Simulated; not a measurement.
Cost and result for the atomization energy of C3H10BN (`CCCBN`) (15 atoms, 14 bonds).

```xyz
15

C     0.259   -2.022    0.086
C    -0.848   -0.985   -0.004
C    -0.448    0.384    0.556
B     0.625    1.169   -0.287
N     0.512    2.539   -0.504
H     0.554   -2.186    1.126
H    -0.061   -2.983   -0.324
H     1.150   -1.705   -0.461
H    -1.727   -1.356    0.535
H    -1.163   -0.878   -1.049
H    -0.031    0.234    1.563
H    -1.344    1.001    0.701
H     1.583    0.625   -0.768
H    -0.251    3.091   -0.149
H     1.189    3.073   -1.020
```

Charge 0, multiplicity 1. All single points use the PBE0-D4/def2-TZVP geometry. It is one conformer, not always the lowest. Program: an electronic-structure code. All runs use 4 threads of an Arm Neoverse V2 on a shared host. Times are those of one run each, without the atoms' runs, and a repeat can differ threefold. Electronic energies, without spin–orbit coupling; frozen cores. CCSD(T)/CBS adds CCSD(T) − MP2 in def2-TZVPP to the MP2 limit, and its time is that of the two runs behind it. T1 = 0.010. B3LYP takes the VWN-RPA correlation (the form of Gaussian; ORCA's B3LYP/G).

CCSD(T)/CBS is a level of theory with its own doubt, some kJ/mol a heavy atom from the limit and from the frozen cores, so smaller differences don't rank the functionals.

```json
{"level": "PBE-D4/def2-TZVPP (with forces)", "functions": "295", "wall time": "2.4 s", "atomization (kJ/mol)": "5932.4", "difference from CCSD(T)/CBS": "113.1", "per bond": "8.1"}
{"level": "PBE0-D4/def2-TZVPP", "functions": "295", "wall time": "2.5 s", "atomization (kJ/mol)": "5864.1", "difference from CCSD(T)/CBS": "44.8", "per bond": "3.2"}
{"level": "B3LYP-D4/def2-TZVPP (with forces)", "functions": "295", "wall time": "4.1 s", "atomization (kJ/mol)": "5854.1", "difference from CCSD(T)/CBS": "34.8", "per bond": "2.5"}
{"level": "r2SCAN-D4/def2-TZVPP (with forces)", "functions": "295", "wall time": "4.2 s", "atomization (kJ/mol)": "5839.2", "difference from CCSD(T)/CBS": "19.9", "per bond": "1.4"}
{"level": "B2PLYP/def2-TZVPP", "functions": "295", "wall time": "4.9 s", "atomization (kJ/mol)": "5787.8", "difference from CCSD(T)/CBS": "-31.5", "per bond": "-2.3"}
{"level": "ωB97X-V/def2-TZVPP", "functions": "295", "wall time": "7 s", "atomization (kJ/mol)": "5841.2", "difference from CCSD(T)/CBS": "21.9", "per bond": "1.6"}
{"level": "ωB97M-V/def2-TZVPP (with forces)", "functions": "295", "wall time": "10 s", "atomization (kJ/mol)": "5854.9", "difference from CCSD(T)/CBS": "35.6", "per bond": "2.5"}
{"level": "MP2/def2-QZVPP", "functions": "585", "wall time": "25 s", "atomization (kJ/mol)": "5818.2", "difference from CCSD(T)/CBS": "-1.1", "per bond": "-0.1"}
{"level": "CCSD(T)/def2-TZVPP", "functions": "295", "wall time": "10 min", "atomization (kJ/mol)": "5692.5", "difference from CCSD(T)/CBS": "-126.8", "per bond": "-9.1"}
{"level": "CCSD(T)/CBS(def2)", "functions": "–", "wall time": "11 min", "atomization (kJ/mol)": "5819.3", "difference from CCSD(T)/CBS": "0.0", "per bond": "0.0"}
```

The D4 term adds +38.6 kJ/mol with B3LYP and +20.5 kJ/mol with PBE0; it sums over pairs of atoms, weighted by their polarisabilities, and B3LYP, whose exchange is more repulsive, gets the larger term. In def2-TZVPP, CCSD(T) changes the Hartree–Fock value by +1293.4 kJ/mol (the triples alone add +65.2 kJ/mol) and MP2 changes it by +1344.5 kJ/mol; breaking electron pairs costs correlation energy, which Hartree–Fock lacks. From PBE to PBE0 (25 % exact exchange), in def2-TZVPP and without D4, the atomization energy moves by −64.4 kJ/mol: exact exchange takes away binding that semilocal exchange gives to molecules.
